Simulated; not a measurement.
Relaxing a trial structure of C2H8BMgS+

The starting geometry of this gas-phase singlet was optimised with GFN2-xTB.

```csv
atom,x (Å),y (Å),z (Å)
C,-2.8199,-0.7516,-1.1778
C,-0.1473,-2.5149,-0.9727
B,-1.4650,0.0151,-1.3988
Mg,-1.0694,-0.1694,0.8976
S,0.1377,-0.7214,-1.2229
H,-3.5337,-0.1272,-0.6136
H,-3.3177,-0.9151,-2.1385
H,-2.7546,-1.7393,-0.6975
H,-1.4493,1.1592,-1.6874
H,0.8307,-2.9900,-1.0219
H,-0.6023,-2.7275,0.0053
H,-0.7624,-2.8974,-1.7849
H,-1.4141,-0.4573,2.3746
```

Question: Predict what becomes of its bonds when it is optimised with PBE0-D3(BJ)/def2-SVP.

Answer: A bond breaks, giving a structure given below by its coordinates. Contacts that open: B3–Mg4 (2.34 → 3.53 Å).

The energy falls by 0.75 eV over 26 steps:

```
step  E − E(last) (eV)
   1             0.747
   4             0.410
   7             0.253
   9             0.161
  12             0.068
  15             0.015
  18             0.001
  20             0.000
  23             0.000
  26             0.000
```

Final geometry (Å):

```tsv
atom	x (Å)	y (Å)	z (Å)
C	-3.0660	-0.9193	-1.9293
C	-0.3318	-2.6116	-0.8280
B	-2.0285	-0.1389	-1.1059
Mg	0.0999	0.0670	1.6997
S	-0.4156	-0.8157	-0.5694
H	-4.0637	-0.7927	-1.4733
H	-3.1493	-0.4143	-2.9111
H	-2.8762	-1.9865	-2.0995
H	-2.1287	1.0154	-0.7694
H	0.6507	-2.9516	-0.4776
H	-1.1364	-3.1219	-0.2852
H	-0.4103	-2.7946	-1.9070
H	0.4885	0.6280	3.2173
```

Frequencies at the end are all real (lowest 51 cm⁻¹). Run with an electronic-structure code, 61 s on 2 threads of Arm Neoverse V2, with other jobs on the host.
